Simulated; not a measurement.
Reactions of `C#C[O][GeH2][SiH3]`.

Isolated molecules relaxed with PBE0-D4/def2-TZVP; ΔE leaves out vibrations. CCSD(T)/CBS is the MP2 limit (def2-TZVPP, def2-QZVPP) plus CCSD(T) − MP2 in def2-TZVPP, frozen cores. This one scheme is used for every species. Functionals use def2-TZVPP. For As, Br, Ge outer-core shells are correlated without core-valence functions, which leaves a few kJ/mol of doubt a bond. Scalar relativity is left out up to krypton. One conformer a species, not always the lowest.

```json
{"reaction": "`C#C[O][GeH2][SiH3]` + H₂S → `[SiH3][GeH2][SH]` + `C#CO`", "CCSD(T)/CBS(def2) (eV)": "-0.05"}
{"reaction": "`C#C[O][GeH2][SiH3]` + H₂O → `[OH][GeH2][SiH3]` + `C#CO`", "CCSD(T)/CBS(def2) (eV)": "0.29"}
{"reaction": "`C#C[O][GeH2][SiH3]` + `B[SiH2]Br` → `[BH2][GeH2][SiH3]` + `C#CO[SiH2]Br`", "CCSD(T)/CBS(def2) (eV)": "-0.76"}
{"reaction": "`C#C[O][GeH2][SiH3]` + `CCSC` → `C[S][GeH2][SiH3]` + `C#COCC`", "CCSD(T)/CBS(def2) (eV)": "0.19"}
{"reaction": "`C#C[O][GeH2][SiH3]` + `COC(=O)O` → `C#COC(=O)OC` + `[OH][GeH2][SiH3]`", "CCSD(T)/CBS(def2) (eV)": "?"}
{"reaction": "`C#C[O][GeH2][SiH3]` + `CC[AsH]C` → `C#C[O][GeH2][CH3]` + `CC[AsH][SiH3]`", "CCSD(T)/CBS(def2) (eV)": "-0.42"}
{"reaction": "`C#C[O][GeH2][SiH3]` + `[SiH3][SiH2][SiH2][SiH3]` → `[SiH3][SiH2][SiH2][SiH2][GeH2][SiH3]` + `C#CO`", "CCSD(T)/CBS(def2) (eV)": "0.03"}
{"reaction": "`C#C[O][GeH2][SiH3]` + `CC(N)=O` → `C#CNC(C)=O` + `[OH][GeH2][SiH3]`", "CCSD(T)/CBS(def2) (eV)": "?"}
{"reaction": "`C#C[O][GeH2][SiH3]` + `[CH3][AlH][CH2][SiH2]F` → `F[SiH2][GeH2][SiH3]` + `C#CO[CH2][AlH][CH3]`", "CCSD(T)/CBS(def2) (eV)": "1.19"}
{"reaction": "`C#C[O][GeH2][SiH3]` + `[GeH3][SiH2][GeH3]` → `[SiH3][GeH2][GeH2][SiH2][GeH3]` + `C#CO`", "CCSD(T)/CBS(def2) (eV)": "?"}
```

Fill in the missing values. (Best estimate.)

The calculation gave: `C#C[O][GeH2][SiH3]` + `COC(=O)O` → `C#COC(=O)OC` + `[OH][GeH2][SiH3]`: +0.53 eV; `C#C[O][GeH2][SiH3]` + `CC(N)=O` → `C#CNC(C)=O` + `[OH][GeH2][SiH3]`: -0.08 eV; `C#C[O][GeH2][SiH3]` + `[GeH3][SiH2][GeH3]` → `[SiH3][GeH2][GeH2][SiH2][GeH3]` + `C#CO`: -0.11 eV.

Largest T1 diagnostic: 0.015, for `C#CNC(C)=O`.

Wall times of runs on species here (3 to 20 atoms): PBE0-D4/def2-TZVPP single point (26 runs), 0.2 to 6 s each on 2 to 4 threads, plus one NVIDIA H100 GPU for 2 of the runs; MP2/def2-QZVPP single point (23 runs), 8 to 40 s each on 2 to 4 threads, plus one NVIDIA H100 GPU for 2 of the runs; PBE0-D4/def2-TZVP relaxation (26 runs), 0.6 to 76 s each on 2 to 4 threads, plus one NVIDIA H100 GPU for 2 of the runs; PBE0-D4/def2-TZVP vibrational analysis (17 runs), 0.8 s to 4 min each on 2 to 4 threads. They ran on various AMD EPYC, Arm Neoverse and Intel Xeon processors (where recorded). Some hosts and some GPUs were shared with other jobs. The program was a development build.
